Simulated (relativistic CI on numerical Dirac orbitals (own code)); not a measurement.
**Ra³⁴⁺: q coefficients and field-shift factors**

Method of calculation: Dirac-Coulomb-Breit CI, orbitals from a KLI potential per configuration, derivatives by finite differences, unscaled Slater integrals, QED left out (own radial code, finite nucleus).

CI space (outside the closed core [Ar] 3d10 4p6 4d10): 4s²4f⁸, 4s4f⁹, 4f¹⁰. Levels of other configurations are missing.

With x = (α/α₀)² − 1 an excitation energy changes as ω = ω₀ + qx; K = 2q/ω₀ is the relative enhancement. Terms are leading LS components, so labels can repeat. The field-shift factor is F = δν/δ⟨r²⟩ for the transition from the lowest level.

Lowest level 4s²4f⁸ ⁷F6.

```
      Level  ω₀ (cm⁻¹)  q (cm⁻¹)  F (GHz/fm²)
 4s²4f⁸ ⁵D4    16420.2    -10400       -0.454
 4s²4f⁸ ⁷F5    43764.8     62570         5.07
 4s²4f⁸ ⁷F2    44410.4      7493         1.26
 4s²4f⁸ ⁷F3    56745.9     62070         5.24
 4s²4f⁸ ⁷F0    66595.6     45180         4.22
 4s²4f⁸ ⁷F6    67716.3     23200         2.82
 4s²4f⁸ ⁷F1    71486.1     73100         6.24
 4s²4f⁸ ⁷F4    89012.5     39860         4.32
4s²4f⁸ ⁵L10    92731.8     37960         4.44
 4s²4f⁸ ³I7    98351.3     36710         4.35
 4s²4f⁸ ⁵H5   108704.6     49890          5.4
 4s²4f⁸ ³K8   109193.8     41450         4.91
 4s²4f⁸ ⁷F4   109855.5    106800         9.29
 4s²4f⁸ ⁵L9   113776.6     48120         5.49
 4s²4f⁸ ⁵G3   116015.7     53070         5.73
 4s²4f⁸ ⁷F2   120438.7     85950         8.03
 4s²4f⁸ ³H6   121276.7     50390         5.69
 4s²4f⁸ ⁵G5   125004.8     39890         5.01
 4s²4f⁸ ⁵G2   127330.8     63610         6.64
 4s²4f⁸ ³I7   133543.7     44500         5.55
 4s²4f⁸ ³H6   136810.1     84770         8.31
 4s²4f⁸ ⁵F4   143211.0     65790          7.1
 4s²4f⁸ ⁷F0   143398.6     92180         8.84
```

At this charge energies of transitions that change n are usually good to better than 1 %, and those within a shell (Δn = 0) to a few per cent. Terms inside the open d or f shell come out 10 to 20 % too wide with unscaled integrals.

Problem. Which transition from the lowest level has the largest |K|?

Solution. 4s²4f⁸ ⁷F5 at 43764.8 cm⁻¹, K = 2.86.
